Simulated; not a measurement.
Trial structure: H6O3Si2 (intended: SMILES O[SiH](O)O[SiH3]), positions of Si2 and O3 exchanged.

```xyz
11

O      1.9654     1.1685     1.1220
Si     1.2812     0.0253    -1.3398
O      0.6632     0.6143     0.1510
O     -0.1607    -0.6480     0.9839
Si    -1.6089    -0.9442     0.1023
H      2.3625     1.9142     0.6053
H     -0.2430     1.7466    -0.1062
H      1.8450    -0.7492    -1.0889
H     -2.3573    -2.0255     0.7598
H     -2.4522     0.2620     0.0838
H     -1.2952    -1.3641    -1.2731
```
Charge 0, spin multiplicity 1.

The numbers are results of PBE/def2-TZVP, restricted as run, not measurements.

After 60 energy evaluations the energy has fallen by 17.22 eV and it ends as a complex of H4OSi + H2O2Si (closest contact O3···H7 1.8 Å), SMILES O=[SiH]O.O[SiH3]. Against the start: Newly counted as bonds: O1–Si2 (2.80 → 1.62 Å), O4–H7 (2.63 → 1.00 Å). The end point (C1): very flat minimum (lowest mode 15 cm⁻¹; its symmetry is not resolved).

Final geometry:
```xyz
11

O      1.9268     1.0702     0.7581
Si     2.1331     0.9874    -0.8496
O      1.1071     0.4030    -1.8431
O     -0.5179    -0.1053     0.2823
Si    -1.9288    -0.9521     0.5474
H      1.0380     0.6845     0.9902
H     -0.1556    -0.0432    -0.6474
H      3.4544     1.5602    -1.1949
H     -2.1859    -0.8617     2.0141
H     -3.0765    -0.3547    -0.2046
H     -1.7946    -2.3884     0.1476
```

Another start of this set ends 2.18 eV lower at this level (the intended structure, SMILES O[SiH](O)O[SiH3]; C1). On the way the run lingered on a plateau 0.194 eV above its end. Distances between the pieces and their soft modes are only loosely converged. Bonds are judged by distance (1.2 times the sum of covalent radii, 1.32 for bridging hydrogen, 1.5 where pieces are held stiffly; atoms across a flat four-ring of two O, N, S or halogen bridges, and doubly bridged s-block atoms, are not joined).
